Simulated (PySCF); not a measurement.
Constitutional and geometric isomers with formula CH3B3. All species are isolated molecules in the gas phase. One relaxed conformer stands for each flexible species; it need not be the lowest. Strings in code marks are SMILES. All members: neutral, multiplicity 1. Level: PBE0-D3(BJ)/def2-TZVP (PySCF), beside PBE-D3(BJ)/def2-TZVP // PBE0-D3(BJ)/def2-TZVP (PySCF) at the same geometries.  Orbital energies are measured against the vacuum level.

```tsv
species	LUMO, PBE (eV)	LUMO, PBE0-D3(BJ) (eV)
`B1B2CB12`	-5.13	-4.24
`B=BB=C` (B–B–B–C torsion 15°)	-4.84	-4.03
`CB1B=B1`	-4.75	withheld
`BB1B=C1` (H–B–B–C torsion 91°)	-4.24	-3.33
`B=C=BB` (C–B–B–H torsion 46°)	-4.22	-3.34
`B1B2BC12`	-2.80	-1.82
```

Question: Fit y = a + b·x, y being the LUMO at the first level, to the 5 complete rows by least squares, with x = the PBE value in eV. Give a, b and the rms residual, and predict the withheld value.

Answer: Means of the 5 rows: x̄ = -4.246, ȳ = -3.352 eV. Σ(x − x̄)² = 3.2259 and Σ(x − x̄)(y − ȳ) = 3.4034, so b = 1.055 and a = ȳ − b·x̄ = 1.128 eV. The rms residual is 0.032 eV. At x = -4.75 the line gives -3.88 eV. The run for `CB1B=B1` gave -3.86 eV, so the line is off by 0.02 eV, within twice the rms residual.

Codes: PySCF.
